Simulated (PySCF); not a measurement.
These are PySCF 2.14.0 with B3LYP-D3(BJ)/def2-TZVP // BP86-D3(BJ)/def2-SVP values and carry that method's errors. Gas-phase values, no solvent. B3LYP has the VWN-RPA correlation part, as in Gaussian. 

Reference species: [Mo(CO)5(C2H4)] (neutral, multiplicity 1).

The dipole moment is 2.99 D and the HOMO–LUMO gap comes out as 4.58 eV.

Changed species: [Mo(CO)5(CNH)] (L = CNH; the reference has L = C2H4).

**Question.** Give the shifts of the dipole moment and HOMO–LUMO gap.

**Answer.** the dipole moment goes up by 1.68 D, to 4.67 D; the HOMO–LUMO gap goes up by 0.14 eV, to 4.72 eV.
